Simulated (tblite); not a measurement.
C₆H₉N₂ (doublet state).
Structure used (GFN2-xTB), in Å, numbered top down from 1:
```xyz
17
C6H9N2 angstrom
H      2.4656    1.7526    0.4959
N      1.5449    1.6692    0.9232
C      0.8638    0.6825    0.5344
C      1.1522   -0.3959   -0.4885
C     -0.2411   -1.0558   -0.6571
C     -1.1402   -0.0093   -1.2289
N     -1.3392    0.9135   -0.2173
C     -0.5720    0.4608    0.9433
C     -0.7255   -1.0532    0.8007
H      1.8689   -1.1139   -0.0867
H      1.5574    0.0136   -1.4165
H     -0.2267   -2.0109   -1.1757
H     -1.1442    0.2996   -2.2582
H     -1.3413    1.9032   -0.4263
H     -0.8866    0.9422    1.8647
H     -0.0843   -1.6098    1.4803
H     -1.7587   -1.3764    0.9029
```

Computed geometry: GFN2-xTB, gas phase. This method treats the open shell by occupation alone, without spin polarisation.

Masses are those of the commonest isotopes; rigid-rotor values at the optimised geometry. 

(1) What are A, B and C (MHz)?

(2) What kind of rotor is it?

(3) What does the inertial defect say?

(4) Give the other two planar moments, Paa and Pbb, and the rms extents of the mass along the axes.

(5) Where do the levels up to J = 5 lie, in cm⁻¹?

(6) Estimate the classical rotational partition function at 25 K, 50 K and 100 K.

## Answers

(1) Ia = 139.96, Ib = 223.56, Ic = 249.06 u·Å²; 505379 MHz·u·Å²/I gives A = 3611, B = 2261, C = 2029 MHz.

(2) An asymmetric top. Ray's parameter κ = (2B − A − C)/(A − C) = -0.707; −1 is the prolate and +1 the oblate limit.

(3) Not planar: Δ = Ic − Ia − Ib = -114.46 u·Å². For a rigid frame Δ = −2 Σ m c², so Σ m c² = 57.23 u·Å² lies off the ab plane: 16.50 from hydrogen and 40.73 from heavier atoms. The atom farthest from that plane is 2.05 Å away.

(4) Paa = Σ m a² = (Ib + Ic − Ia)/2 = 166.33 and Pbb = Σ m b² = (Ia + Ic − Ib)/2 = 82.73 u·Å². With the mass M = 109.08 u, the rms extents √(P/M) along a, b and c are 1.23, 0.87, 0.72 Å.

(5) Above 0(0,0):
J = 1: 1(0,1) 0.1431, 1(1,1) 0.1881, 1(1,0) 0.1959
J = 2: 2(0,2) 0.4284, 2(1,2) 0.4666, 2(1,1) 0.4898, 2(2,1) 0.6249, 2(2,0) 0.6258
J = 3: 3(0,3) 0.8541, 3(1,3) 0.8837, 3(1,2) 0.9300, 3(2,2) 1.0541, 3(2,1) 1.0586, 3(3,1) 1.2992, 3(3,0) 1.2993
J = 4: 4(0,4) 1.4180, 4(1,4) 1.4390, 4(1,3) 1.5158, 4(2,3) 1.6258, 4(2,2) 1.6387, 4(3,2) 1.8732, 4(3,1) 1.8737, 4(4,1) 2.2140, 4(4,0) 2.2140
J = 5: 5(0,5) 2.1181, 5(1,5) 2.1318, 5(1,4) 2.2458, 5(2,4) 2.3392, 5(2,3) 2.3674, 5(3,3) 2.5911, 5(3,2) 2.5930, 5(4,2) 2.9315, 5(4,1) 2.9315, 5(5,1) 3.3697, 5(5,0) 3.3697
Those of J = 1 are B + C, A + C and A + B.

(6) Point group C1, symmetry number σ = 1; q = (√π/σ)·√((kT/h)³/(ABC)), k/h = 20836.6 MHz/K: 5180 at 25 K, 14600 at 50 K, 41400 at 100 K.

For this open shell read J as N, the rotation without spin; fine and hyperfine splittings come on top. Its GFN2-xTB frequencies are all real (lowest 135 cm⁻¹). These are rigid-rotor constants of the computed structure; measured ground-state constants (B0) also hold zero-point vibration.

Hardware: Arm Neoverse V2, one thread, shared host with 96 logical CPUs at a one-minute load of 49. Cost: 0.23 s. That covers the optimisation of the geometry.
